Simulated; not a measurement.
A set of 12 reactions (ligand exchange), with CCSD(T)/CBS values in kJ/mol:

```
                                                                                   reaction      ΔE
                                     `[CH3][GaH][CH3]` + `C[SeH]` → `[CH3][GaH][Se]C` + CH₄  -133.7
                                               `S[SiH2]CCl` + H₂Se → `ClC[SiH2][SeH]` + H₂S    -6.6
                      `CNC(N)[SiH3]` + `O[Si](Cl)(Cl)Cl` → `[SiH3]O[Si](Cl)(Cl)Cl` + `CNCN`  -129.0
                                     `S[CH2][SbH2]` + `O[SiH3]` → `[SiH3][O][SbH2]` + CH₃SH   -33.0
`C[Se][Zr]([F])([F])[N](C)C` + `CC(C)(C)N` → `C[N](C)[Zr]([F])([F])[NH]C(C)(C)C` + `C[SeH]`    28.7
               `[F][Hf]([F])([F])[I]` + `OCC(F)(F)F` → `FC(F)(F)C[O][Hf]([F])([F])[F]` + HI     9.9
                                 `N#[C][In]([F])[F]` + CH₃NH₂ → `C[NH][In]([F])[F]` + `C#N`     9.0
                                  `[AlH2][BH]O[SiH3]` + CH₃NH₂ → `CN[BH][AlH2]` + `O[SiH3]`   -26.8
                                  `[SiH3][SnH2][CH2]Cl` + H₂S → `[SiH3]S` + `Cl[CH2][SnH3]`   -20.0
                                `CO[SiH](F)S[SiH2]Cl` + HCl → `F[SiH](Cl)S[SiH2]Cl` + CH₃OH    17.9
                         `[F][GeH2][GaH2]` + `[OH][SbH2]` → `[GaH2][O][SbH2]` + `[F][GeH3]`   -49.3
                                       `C=C[CH2][GeH2][F]` + HCl → `[F][GeH2][Cl]` + `C=CC`   -78.7
```

Computed with an electronic-structure code on PBE0-D4/def2-TZVP structures; ΔE is electronic, products minus reactants. CBS: MP2 limit from def2 TZ/QZ plus the TZ coupled-cluster correction, frozen cores. This one scheme is used for every species. Functionals use def2-TZVPP. B3LYP here is the variant with VWN-RPA as its local correlation; programs differ in this. def2 core potentials past Kr. For Ga, Ge, Hf, I, In, Sb, Se, Sn, Zr outer-core shells are correlated without core-valence functions, which leaves a few kJ/mol of doubt a bond. Scalar relativity is left out up to krypton. One conformer a species, not always the lowest.

Q: Give the mean, mean absolute and largest difference (level minus CCSD(T)/CBS, kJ/mol) for: r2SCAN-D4, PBE0-D4, B3LYP-D4, ωB97X-V, ωB97M-V, B2PLYP, PBE, B3LYP, HF/def2-TZVPP, SCS-MP2/def2-TZVPP, CCSD/def2-TZVPP, CCSD(T)/def2-TZVPP, HF/CBS(def2), CCSD/CBS(def2). (An estimate is asked.)

A: the program gave:
| level | mean | mean absolute | largest |
| --- | --- | --- | --- |
| r2SCAN-D4 | -0.7 | 4.1 | -9.3 |
| PBE0-D4 | 2.0 | 5.1 | 13.0 |
| B3LYP-D4 | -1.9 | 3.6 | -8.9 |
| ωB97X-V | -1.0 | 4.3 | -8.1 |
| ωB97M-V | -0.1 | 4.0 | 8.8 |
| B2PLYP | -1.7 | 3.9 | -10.1 |
| PBE | 2.6 | 6.7 | 19.4 |
| B3LYP | -1.0 | 5.7 | -13.7 |
| HF/def2-TZVPP | -3.2 | 13.4 | -31.5 |
| SCS-MP2/def2-TZVPP | -2.2 | 4.3 | -12.3 |
| CCSD/def2-TZVPP | -0.2 | 4.0 | 9.2 |
| CCSD(T)/def2-TZVPP | 0.0 | 2.9 | 7.6 |
| HF/CBS(def2) | -3.7 | 14.6 | -34.1 |
| CCSD/CBS(def2) | -0.2 | 1.8 | -5.0 |

The largest T1 diagnostic in the set is 0.017, for `N#[C][In]([F])[F]` (customary mark 0.02).

CCSD(T)/CBS is a level of theory with its own doubt, and the functionals carry their triple-zeta basis error, so these figures describe this set and don't rank the functionals.

Wall times of runs on species here (2 to 27 atoms): PBE0-D4/def2-TZVPP single point (43 runs), 0.2 to 8.5 s each on 2 to 11 threads, plus one NVIDIA H100 GPU for 6 of the runs; r2SCAN-D4/def2-TZVPP single point (43 runs), 0.45 to 8.5 s each on 2 to 11 threads, plus one NVIDIA H100 GPU for 6 of the runs; wB97X-V/def2-TZVPP single point (43 runs), 0.45 to 13 s each on 2 to 11 threads, plus one NVIDIA H100 GPU for 6 of the runs; wB97M-V/def2-TZVPP single point (43 runs), 0.7 to 20 s each on 2 to 11 threads, plus one NVIDIA H100 GPU for 6 of the runs; PBE0-D4/def2-TZVP relaxation (43 runs), 0.6 s to 2.8 min each on 2 to 11 threads, plus one NVIDIA H100 GPU for 6 of the runs; PBE0-D4/def2-TZVP vibrational analysis (35 runs), 1.5 s to 5.1 min each on 2 to 4 threads, plus one NVIDIA H100 GPU for one of the runs. They ran on various AMD EPYC, Arm Neoverse and Intel Xeon processors (where recorded). Some hosts and some GPUs were shared with other jobs. The program was a development build.
